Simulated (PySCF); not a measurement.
CH3N2S, charge -1, singlet, geometry from GFN2-xTB (a state made from the parent by changing its charge) (in this run its highest filled SCF level lies above zero, so its values depend strongly on the basis, on diffuse functions most of all). Base run: PBE0/def2-SVP (PySCF).

Geometry (Å):
```xyz
7

N      0.9159    -1.0198     0.8756
C      0.0325    -0.3098     0.2693
N     -1.3070    -0.6400     0.5234
S      0.2513     1.0087    -0.7938
H      1.8582    -0.6776     0.6933
H     -1.4199    -1.5943     0.8411
H     -1.9165    -0.3900    -0.2433
```
Charge -1, spin multiplicity 1.
All else is at PySCF's defaults.
Base energy -547.09268 Eh.

The base run was repeated with changes; each row names its change, and settings that it needs were set with it.

```
change                                                                            ΔE vs base (mEh)  SCF cycles        outcome
--------------------------------------------------------------------------------  ----------------  ----------  -------------
base                                                                                         0.000          10      converged
conv_tol = 1e-11                                                                             0.000          12      converged
diis_space = 20                                                                              0.000          10      converged
DIIS = EDIIS                                                                                     -          50  not converged
diis = off (with mf.max_cycle = 100)                                                             -         100  not converged
init_guess = sap                                                                             0.000          14      converged
level_shift = 0.1 (with mf.max_cycle = 100)                                                  0.000          10      converged
diis = off; damp = 0.3 (with mf.diis_start_cycle = 200; with mf.max_cycle = 150)                 -         150  not converged
diis = off; damp = 0.6 (with mf.diis_start_cycle = 200; with mf.max_cycle = 150)             0.000          19      converged
solver = newton                                                                              0.000           -      converged
damp = 0.5; diis_start_cycle = 5                                                             0.000          10      converged
init_guess = mod_huckel                                                                      0.000          12      converged
init_guess = 1e                                                                              0.000          13      converged
```
